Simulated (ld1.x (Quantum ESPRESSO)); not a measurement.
**What the settings do to the PAW potential of U (Z = 92)**

Base potential:

* Element: uranium
* Generator: ld1.x (Quantum ESPRESSO) 7.5
* Type: PAW
* Functional: PBE
* Relativity: fully relativistic
* Frozen core: [Xe] 4f14
* Valence charge: 24
* Reference configuration: 5d10 5f3 6s2 6p6 6d1 7s2 7p0
* Partial waves: 6s (bound): rcut 1.85, rcutus 2.15 bohr; 7s (bound): rcut 1.85, rcutus 2.15 bohr; 6p (bound): rcut 2.40, rcutus 3.05 bohr; 7p (bound, empty): rcut 2.40, rcutus 3.05 bohr; 5d (bound): rcut 1.15, rcutus 1.35 bohr; 6d (bound): rcut 1.15, rcutus 1.35 bohr; 5f (bound): rcut 1.70, rcutus 1.90 bohr; 5f channel at 1.05 Ry: rcut 1.70, rcutus 1.90 bohr
* Local potential: all-electron potential smoothed inside 3.05 bohr (lloc = -1)
* Core correction: Bessel-smoothed model core inside 1.35 bohr
* Augmentation charge: BESSEL, radius 1.15 bohr

Open shells are filled in proportion to 2j + 1 (rel_dist='average').

All-electron outer shells of the reference configuration (PBE, scalar-relativistic, ld1.x):

| shell | level (eV) | outermost node (bohr) | outermost maximum (bohr) |
| --- | --- | --- | --- |
| 5s | -310.29 | 0.37 | 0.63 |
| 5p | -207.22 | 0.41 | 0.71 |
| 5d | -98.98 | 0.43 | 0.80 |
| 6s | -47.86 | 0.78 | 1.35 |
| 6p | -23.24 | 0.89 | 1.61 |
| 7s | -4.23 | 1.75 | 3.50 |
| 5f | -3.34 | 0.44 | 1.05 |
| 6d | -2.33 | 1.07 | 2.41 |
| 7p | -1.15 | 2.22 | 4.97 |

Cutoffs, loose and tight: the cutoffs (Ry, on a coarse ladder) from which the occupation-weighted sum of valence levels, in a spherical-Bessel basis at the reference potential, stays within 10 and 1 mRy of its value at 400 Ry. They do not see the model core or the augmentation charge, which bear on the density cutoff. Test errors are all-electron minus pseudo excitation energies from the reference, over the configurations 5d10 5f3 6s2 6p6 6d1 7s1 7p0; 5d10 5f3 6s2 6p6 6d1 7s0 7p0; 5d10 5f3 6s2 6p6 6d0 7s0 7p0; 5d10 5f3 6s2 6p6 6d1 7s0 7p1; 5d10 5f2 6s2 6p6 6d1 7s2 7p0; 5d10 5f2 6s2 6p6 6d2 7s2 7p0; 5d10 5f4 6s2 6p6 6d0 7s1 7p0. A dash means not determined; rows that change the core or the reference have their own tests.

Cutoffs are not given where the Bessel-basis levels miss the radial ones by over 6 mRy, ghosts where they miss by over 20 mRy; a channel whose overlap is not positive is not tested.

A file whose overlap is not positive is unfit for use, and its test errors describe a broken file.

| change | outcome | bound ghosts | largest test error (meV) |
| --- | --- | --- | --- |
| base | generated | not determined | test run stopped at test 5 of 7 (negative rho), 4 before it not solved |
| local potential all-electron potential smoothed inside 2.62 bohr (lloc = -1) | generated | not determined | test run stopped at test 1 of 7 (negative rho) |
| local potential all-electron potential smoothed inside 2.30 bohr (lloc = -1) | generated | not determined | test run stopped at test 1 of 7 (negative rho) |
| wave 5f channel at 1.05 Ry: rcut 1.70, rcutus 1.90 bohr becomes 5f channel at 0.53 Ry: rcut 1.70, rcutus 1.90 bohr | generated | not determined | test run stopped at test 2 of 7 (negative rho), 1 before it not solved |
| core [Xe] 4f14 5d10, valence charge 14; reference 5f3 6s2 6p6 6d1 7s1 7p1; waves now 6s (bound): rcut 2.05, rcutus 2.30 bohr; 7s (bound): rcut 2.05, rcutus 2.30 bohr; 6p (bound): rcut 2.80, rcutus 3.15 bohr; 7p (bound): rcut 2.80, rcutus 3.15 bohr; 6d (bound): rcut 2.85, rcutus 3.30 bohr; 6d channel at 1.95 Ry: rcut 2.85, rcutus 3.30 bohr; 5f (bound): rcut 1.55, rcutus 2.00 bohr; 5f channel at 1.05 Ry: rcut 1.55, rcutus 2.00 bohr; local potential all-electron potential smoothed inside 2.20 bohr (lloc = -1); core correction Bessel-smoothed model core, default radius (core density twice the valence density); augmentation BESSEL, radius 1.40 bohr | generated | not determined | test run stopped at test 1 of 7 (negative rho) |
| waves 5d (bound): rcut 1.15, rcutus 1.98 bohr; 6d (bound): rcut 1.15, rcutus 1.98 bohr | failed: new_paw_hamiltonian: negative rho | – | – |
| reference 5d10 5f3 6s2 6p6 6d1 7s1.5 7p0.5 | generated | not determined | test run stopped at test 2 of 7 (negative rho), 1 before it not solved |
| scalar-relativistic | generated, overlap not positive | not determined (overlap not positive) | test run stopped at test 3 of 7 (negative rho), 2 before it not solved |
| core correction Bessel-smoothed model core inside 1.24 bohr | generated | not determined | test run stopped at test 5 of 7 (negative rho), 4 before it not solved |
| augmentation BESSEL, radius 1.00 bohr | generated | not determined | test run stopped at test 2 of 7 (negative rho), 1 before it not solved |
| waves 6p (bound): rcut 1.96, rcutus 2.08 bohr; 7p (bound): rcut 1.96, rcutus 2.08 bohr | failed: new_paw_hamiltonian: negative rho | – | – |
| all radii but the core radius scaled by about 1.29 (s 2.76, p 3.92, d 1.74, f 2.44 bohr, rcut 2.38/3.08/1.48/2.18); local potential all-electron potential smoothed inside 3.92 bohr (lloc = -1); augmentation BESSEL, radius 1.48 bohr | failed: new_paw_hamiltonian: negative rho | – | – |

Question: What comes out with this change to the base: type RRKJ; waves now 6s (bound): rc 2.15 bohr; 6p (bound): rc 3.05 bohr; 5f (bound): rc 1.90 bohr; 5d (bound): rc 1.35 bohr; local potential the d channel; rho0 0.01?

Answer: outcome: failed: run_pseudo: Errors in PS-KS equation. Cause: the pseudo-atom solver did not find the valence states with the expected number of nodes, which is the usual sign of a ghost state.

Time and hardware: 13 timed runs behind this (4 unconverged or failed) lasted 1.2 to 12 s of wall time each (median 6.9 s), on one thread (processor not recorded).
